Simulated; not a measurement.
Relaxation of a periodic cell of 13 atoms, W4S9 (surface 2H-WS2 monolayer, adsorbate S), to a largest force component of 0.03 eV/Å in at most 60 steps.

Level of theory: DFT PBE, scalar-relativistic, plane waves, PAW. Settings: PAW set soft_1, cutoff 420 eV, k mesh 3x3x1, gaussian smearing 0.05 eV, spin collinear.

```xyz
13
Lattice="6.3600 0.0000 0.0000 -3.1800 5.5079 0.0000 0.0000 0.0000 16.1500" Properties=species:S:1:pos:R:3
W 0.000 0.000 2.575
S 1.590 0.918 4.150
S 1.590 0.918 1.000
W -1.590 2.754 2.575
S 0.000 3.672 4.150
S 0.000 3.672 1.000
W 3.180 0.000 2.575
S 4.770 0.918 4.150
S 4.770 0.918 1.000
W 1.590 2.754 2.575
S 3.180 3.672 4.150
S 3.180 3.672 1.000
S 0.024 0.099 5.370
```

Where does it end, and by what steps?

It converged. Limits of this set-up: coarse k mesh, slab without dipole correction, a typed lattice constant that wasn't relaxed here. After 9 steps the energy has fallen by 2.735 eV; S13 moved furthest, 1.31 Å. Parted: W1–S13 (2.80 → 3.98 Å), S11–S13 (2.29 → 3.69 Å).

```csv
step,energy less start (eV),largest force component (eV/Å),accepted
0,0.0000,5.330,yes
1,-1.0613,3.502,yes
2,-1.7735,2.434,yes
3,-2.2522,1.453,yes
4,-2.5197,0.756,yes
5,-2.6517,0.301,yes
6,-2.7022,0.196,yes
7,-2.7303,0.084,yes
8,-2.7309,0.055,yes
9,-2.7353,0.019,yes
```

```xyz
13
Lattice="6.3600 0.0000 0.0000 -3.1800 5.5079 0.0000 0.0000 0.0000 16.1500" Properties=species:S:1:pos:R:3
W 0.001 -0.082 2.492
S 1.573 0.848 4.075
S 1.591 0.841 0.923
W -1.585 2.681 2.496
S 0.002 3.598 4.072
S 0.003 3.598 0.917
W 3.182 -0.078 2.494
S 4.791 0.848 4.073
S 4.772 0.841 0.921
W 1.588 2.681 2.498
S 3.182 3.595 4.071
S 3.181 3.590 0.917
S 0.004 1.005 6.323
```

Whether the end is a true minimum wasn't checked by a vibrational analysis.

Time of the run: 110 s on 4 threads of Arm Neoverse V1, with other jobs on the host, peak memory 1.2 GiB.
